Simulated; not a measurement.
Reactions of B$_{2}$GeH$_{6}$ (`B[BH][GeH3]`).

Isolated molecules relaxed with PBE0-D4/def2-TZVP; ΔE leaves out vibrations. CBS: MP2 limit from def2 TZ/QZ plus the TZ coupled-cluster correction, frozen cores. Double bonds are as drawn, so ΔE can hold a change between cis and trans. DFT in def2-TZVPP. def2 core potentials past Kr. For Ge, In outer-core shells are correlated without core-valence functions, which leaves a few kJ/mol of doubt a bond. Scalar relativity is left out up to krypton. One conformer a species, not always the lowest. Close contacts that the SMILES don't draw, and that count in the energies: H···B 1.34 Å in `BB[SiH2]O`.

```
                                                            reaction  HF/CBS(def2) (eV)  ωB97M-V (eV)  CCSD(T)/CBS(def2) (eV)
          `B[BH][GeH3]` + `BN/C=N/C=C` → `BN/C=[N]/[GeH3]` + `BBC=C`              -0.76         -0.52                   -0.55
          `B[BH][GeH3]` + `F[SiH]1CN1` → `F[SiH]1C[N]1[GeH3]` + `BB`              -0.43         -0.16                   -0.17
                      `B[BH][GeH3]` + `O[SiH3]` → `BB[SiH2]O` + GeH₄               0.77         -0.08                   -0.05
                 `B[BH][GeH3]` + `O=C=CO` → `O[BH][GeH3]` + `BC=C=O`              -3.64         -3.60                   -3.61
              `B[BH][GeH3]` + `N=C[SiH3]` → `BBC=N` + `[SiH3][GeH3]`              -0.29         -0.25                   -0.24
          `B[BH][GeH3]` + `CCC(O)(F)F` → `BBCC` + `O[C](F)(F)[GeH3]`               0.56          0.53                    0.57
           `B[BH][GeH3]` + `F[SiH](F)F` → `F[Si](F)(F)[GeH3]` + `BB`              -0.02         -0.01                    0.05
`B[BH][GeH3]` + `[CH3][In]([F])[Cl]` → `[F][In]([Cl])[GeH3]` + `BBC`              -0.85         -0.73                   -0.67
                `B[BH][GeH3]` + `NB(O)Cl` → `NB(Cl)[O][GeH3]` + `BB`              -0.40         -0.10                   -0.08
          `B[BH][GeH3]` + `O[SiH](F)S` → `O[SiH](F)[S][GeH3]` + `BB`              -0.60         -0.46                   -0.43
```

Largest T1 diagnostic: 0.017, for `BC=C=O`.

Wall-clock times of runs on species here (5 to 13 atoms): PBE0-D4/def2-TZVPP single point (28 runs), 0.7 to 13 s each; B97M-V/def2-TZVPP single point (24 runs), 2.3 to 25 s each; wB97M-V/def2-TZVPP single point (28 runs), 2.8 to 34 s each; PBE0-D4/def2-TZVP relaxation (28 runs), 2.5 s to 2 min each; CCSD(T)/def2-TZVPP single point (28 runs), 2.3 s to 9.4 min each; PBE0-D4/def2-TZVP vibrational analysis (24 runs), 17 s to 11 min each. They ran on 2 to 4 threads of various AMD EPYC, Arm Neoverse and Intel Xeon processors (where recorded). Some hosts were shared, and the program was a development build.
